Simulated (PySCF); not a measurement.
Finite-field polarisability of B⁻ (boron, charge -1)

[He] 2s2 2p2, high-spin 3P determinant. Computed with PySCF 2.14 in aug-cc-pVTZ-DK, with the spin-free X2C one-electron Hamiltonian (Gaussian nucleus). Frozen: 1s2. Energy changes in a uniform field (μhartree):

| axis | F (au) | HF | MP2 | CCSD | CCSD(T) |
| --- | --- | --- | --- | --- | --- |
| x | 0.002 | -103.729 | -110.208 | -111.840 | -114.521 |
| x | 0.004 | -414.961 | -440.871 | -447.358 | -458.072 |
| y | 0.0012 | -97.843 | -94.208 | -107.375 | -109.636 |
| y | 0.0024 | -396.230 | -375.082 | -431.344 | -439.673 |

By symmetry the remaining axis equals y.

(1) Derive α along x at CCSD(T) from the two fields.

(2) And the mean polarisability at each level?

The polarisability of an anion needs two sets of diffuse s and p functions; this basis lacks them, so these values show the method and not the converged property.

## Answers

(1) With ΔE = −αF²/2 − γF⁴/24, α = −(16 ΔE(F) − ΔE(2F))/(6F²) = 57.26 bohr³.

(2) The components xx, yy, zz at CCSD(T) are 57.26, 152.1, 152.1, the third axis being equal by symmetry to one of the two computed. Means: HF 107.5, MP2 105.7, CCSD 117.9, CCSD(T) 120.5 bohr³.
